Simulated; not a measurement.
Results of a calculation; reference values are marked as such.
Species: Rf IV. Configuration: [Rn] 5f13.5 6d0.5 7s1 (fractional occupations, a model configuration). Code: a radial shooting solver on a logarithmic mesh with Libxc functionals. Model: scalar-relativistic Kohn-Sham, PBE, spin-polarised, spherical densities, point nucleus; open shells are filled with parallel spins first (spin-orbit coupling, left out, can overturn this in heavy ions).

Radial electron density D(r) = 4 pi r^2 rho(r):

```
   r/bohr * D(r) (the largest magnitude, 212, reaches the edge; | marks zero)
 0.002263 |                        *
 0.003091 |                               *
 0.004223 |                                     *
 0.005769 |                                        *
 0.007819 |                                       *
  0.01068 |                                    *
  0.01459 |                                  *
  0.01978 |                                       *
  0.02702 |                                                 *
  0.03691 |                                                      *
  0.05003 |                                               *
  0.06834 |                                            *
  0.09337 |                                                     *
   0.1276 |                                              *
   0.1729 |                                   *
   0.2362 |                                        *
   0.3226 |                            *
   0.4373 |               *
   0.5974 |              *
   0.8161 |         *
    1.106 |     *
    1.511 |  *
    2.064 |*
     2.82 *
    3.822 *
    5.222 *
    7.133 *
```

D(r) has 5 maxima, at r = 0.00645, 0.0352, 0.100, 0.240, 0.547 bohr, and minima at 0.0140, 0.0621, 0.173, 0.477 bohr, inside which lie 1.80, 10.63, 30.22, 63.23 electrons.

Cost: the run behind this needed 0.39 s on one thread (processor not recorded).
